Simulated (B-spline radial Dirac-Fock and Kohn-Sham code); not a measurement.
## Form factor and incoherent scattering function of U⁹¹⁺

System: uranium as U⁹¹⁺ in the configuration 1s1.

These are calculated numbers from an atomic code on a B-spline grid; the model is Dirac-Fock orbitals of the configuration average with a finite nucleus. f₀ is the Fourier transform of the spherical electron density, S the Waller-Hartree incoherent function, and s = sin θ/λ.

```
s (Å⁻¹)     f₀      S
      0  1.000  0.000
   0.05  1.000  0.000
    0.1  1.000  0.000
   0.15  1.000  0.000
    0.2  1.000  0.000
   0.25  1.000  0.000
    0.3  1.000  0.000
   0.35  1.000  0.000
    0.4  1.000  0.001
   0.45  1.000  0.001
    0.5  1.000  0.001
    0.6  0.999  0.001
    0.7  0.999  0.002
    0.8  0.999  0.002
    0.9  0.998  0.003
      1  0.998  0.004
    1.1  0.998  0.005
    1.2  0.997  0.005
    1.4  0.996  0.007
    1.6  0.995  0.010
    1.8  0.994  0.012
      2  0.992  0.015
    2.5  0.988  0.023
      3  0.983  0.033
    3.5  0.977  0.045
      4  0.971  0.058
      5  0.955  0.089
      6  0.936  0.124
```

f₀ starts at the number of electrons, 1. The sum of ⟨r²⟩ over the electrons is 0.0002561 bohr².
